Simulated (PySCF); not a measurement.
[PySCF 2.14: GIAO PBE0/pcSseg-1 shieldings; geometry from GFN2-xTB; non-relativistic; fast rotation and ring inversion assumed for equivalent nuclei; isolated molecule; a single conformation]

References, each an isolated molecule treated in the same way: TMS for ¹H and ¹³C. Shifts are as computed. Against solution values, carbons near 30 ppm lie about +3 ppm off and those near 130 ppm about +5 ppm; carbons on Cl a further +6 ppm. Of 1211 compounds with measured shifts, 218 miss one by over three times the rms of a fit or turn the order of signals round; such compounds aren't used in these exercises. Carbons bonded to Cl come out too deshielded. OH and NH positions are gas-phase values without hydrogen bonding to other molecules.

(1) Order these molecules by the shift of their most shielded carbon, lowest δ first.
A. C#CC#CCC(Cl)Cl
B. CN(C)C/P=C\C(F)(F)F
C. C[Si]([SiH3])([SiH3])[SiH2]O
D. O=c1ccc(F)cc(F)c1
E. C#C/C(=C/[SiH2]OC)[SiH2]Cl

(2) Order these molecules by the shift of their most shielded carbon-bound hydrogen, lowest δ first.
A. C[Si]([SiH3])([SiH3])[SiH2]O
B. CN(C)C/P=C\C(F)(F)F
C. C#C/C(=C/[SiH2]OC)[SiH2]Cl
D. O=c1ccc(F)cc(F)c1
E. C#CC#CCC(Cl)Cl

(3) How many ¹³C and ¹H signals does each give (equivalence by symmetry and fast rotation, but not about amide C–N or C=N bonds)? `O=c1ccc(F)cc(F)c1`, `C#C/C(=C/[SiH2]OC)[SiH2]Cl`, `CN(C)C/P=C\C(F)(F)F`, `C[Si]([SiH3])([SiH3])[SiH2]O`, `C#CC#CCC(Cl)Cl`

Results:

(1) C (-8.2 ppm, methyl carbon bonded to Si), A (37.9 ppm, propargylic sp3 CH2), B (45.8 ppm, methyl carbon bonded to N), E (51.2 ppm, methyl carbon bonded to O), D (118.8 ppm, unsaturated ring CH).

(2) A (0.10 ppm, hydrogen on a methyl carbon bonded to Si), E (1.33 ppm, hydrogen on a terminal alkyne carbon), B (2.60 ppm, hydrogen on a methyl carbon bonded to N), C (3.49 ppm, hydrogen on a terminal alkyne carbon), D (6.84 ppm, hydrogen on a unsaturated ring CH).

(3) O=c1ccc(F)cc(F)c1: 7 C, 4 H; C#C/C(=C/[SiH2]OC)[SiH2]Cl: 5 C, 5 H; CN(C)C/P=C\C(F)(F)F: 4 C, 3 H; C[Si]([SiH3])([SiH3])[SiH2]O: 1 C, 4 H; C#CC#CCC(Cl)Cl: 6 C, 3 H.

Run times: 5 timed runs behind this (PBE0/pcSseg-1 NMR shielding; inputs of 12 to 19 atoms) needed 21 s to 1.8 min of wall time each (median 32 s), on one thread of various Arm Neoverse processors (where recorded). Some hosts were shared with other jobs.
